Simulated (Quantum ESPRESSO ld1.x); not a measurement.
Species: Am XI. Configuration: [Hg] 5f3 6p2. Calculated with ld1.x of Quantum ESPRESSO 7.5: Dirac Kohn-Sham, PBEsol, spin-unpolarised, spherical densities, point nucleus; open shells fill j = l - 1/2 first. Some entries of the table are withheld. Estimate them.

| orbital | occ. | eigenvalue (eV) | r(max) (bohr) | <1/r> (bohr^-1) |
|---|---|---|---|---|
| 1s1/2 | 2 | -125451 | 0.007640 | 130.6 |
| 2s1/2 | 2 | (1) | 0.04616 | 33.24 |
| 2p1/2 | 2 | -23010.6 | 0.03265 | 33.09 |
| 2p3/2 | 4 | -18513.9 | 0.04199 | 23.65 |
| 3s1/2 | 2 | -6193.48 | 0.1305 | 12.03 |
| 3p1/2 | 2 | -5817.54 | (2) | 11.92 |
| 3p3/2 | 4 | -4772.57 | (3) | 9.415 |
| 3d3/2 | 4 | -4187.62 | 0.1067 | (4) |
| 3d5/2 | 6 | -3979.68 | 0.1115 | (5) |
| 4s1/2 | 2 | -1719.35 | 0.2900 | 5.162 |
| 4p1/2 | 2 | -1548.72 | 0.2857 | (6) |
| 4p3/2 | 4 | -1271.52 | 0.3212 | (7) |
| 4d3/2 | 4 | -1003.04 | 0.3084 | 4.008 |
| 4d5/2 | 6 | -952.628 | 0.3184 | 3.837 |
| 4f5/2 | 6 | -599.259 | 0.2685 | 3.585 |
| 4f7/2 | 8 | -585.741 | 0.2729 | 3.520 |
| 5s1/2 | 2 | -502.277 | 0.5965 | 2.323 |
| 5p1/2 | 2 | -434.179 | 0.6116 | 2.211 |
| 5p3/2 | 4 | -364.880 | 0.6831 | 1.892 |
| 5d3/2 | 4 | -264.817 | 0.7293 | 1.687 |
| 5d5/2 | 6 | -254.181 | 0.7517 | 1.624 |
| 6s1/2 | 2 | -185.162 | 1.208 | 1.078 |
| 6p1/2 | 2 | -161.636 | (8) | 1.000 |
| 6p3/2 | 0 | -144.793 | (9) | 0.8880 |
| 5f5/2 | 3 | -143.129 | 0.8895 | 1.248 |
| 5f7/2 | 0 | -141.345 | 0.9027 | 1.228 |

Answer. 
(1) 2s1/2 eigenvalue (eV): -23840.7
(2) 3p1/2 r(max) (bohr): 0.1206
(3) 3p3/2 r(max) (bohr): 0.1391
(4) 3d3/2 <1/r> (bohr^-1): 9.319
(5) 3d5/2 <1/r> (bohr^-1): 8.833
(6) 4p1/2 <1/r> (bohr^-1): 5.044
(7) 4p3/2 <1/r> (bohr^-1): 4.184
(8) 6p1/2 r(max) (bohr): 1.283
(9) 6p3/2 r(max) (bohr): 1.423

Run time: the run behind this took 0.89 s (wall time) on one thread (processor not recorded).
